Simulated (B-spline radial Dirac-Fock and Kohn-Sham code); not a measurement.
**Auger decay of the L3 hole in Fm³⁺**

System: Fm³⁺, [Rn] 5f11, inside a Watson sphere of charge -3 and radius 2.4 Å (a model of the Madelung potential; inside it an electron's potential energy is raised by 18.0 eV).

Input file task.json (cfg lists n, l and occupation; rrms is the nuclear radius in fm):

```json
{"items": [{
  "Z": 100,
  "q": 3,
  "cfg": [[1, 0, 2], [2, 0, 2], [2, 1, 6], [3, 0, 2], [3, 1, 6], [3, 2, 10], [4, 0, 2], [4, 1, 6], [4, 2, 10], [4, 3, 14], [5, 0, 2], [5, 1, 6], [5, 2, 10], [5, 3, 11], [6, 0, 2], [6, 1, 6]],
  "A": 257,
  "rrms": 5.8852,
  "watson": [-3, 2.4],
  "do": ["binding", "quiet", "decay"],
  "holes": ["K", "L1", "L2", "L3", "M1", "M2", "M3", "M4", "M5", "N1", "N2", "N3", "N4", "N5", "N6", "N7"]
}]}
```

Run with: `python xray_run.py task.json out`

Model: independent-particle radiative and Coulomb Auger rates from relativistic LDA hole-state orbitals, with Dirac-Fock energies. Program: a radial atomic solver. Kinetic energies are configuration averages from the vacuum level; the two-hole energies are estimated from single-hole states.

```tsv
transition	kinetic energy (eV)	width (meV)	share (%)
L3-M1M3	8132.1	161	3.2
L3-M2M3	8547.0	277	5.5
L3-M3M3	9923.1	291	5.8
L3-M3M4	10575.9	333	6.6
L3-M3M5	10844.2	403	8.0
L3-M4M5	11484.9	872	17.3
L3-M5M5	11750.0	533	10.6
L3-M4N5	15036.5	146	2.9
L3-M5N4	15228.8	177	3.5
L3-M5N5	15298.6	207	4.1
```

The listed channels hold 67 % of the non-radiative rate. Summed by principal shells, of 5.05 eV in all: LMM 61.6 %, LMN 27.8 %, LMO 5.9 %, LNN 2.9 %, LNO 1.2 %, LMP 0.4 %.

Values without a named source are computed, but for edge energies of neutral atoms, which are taken from tables.
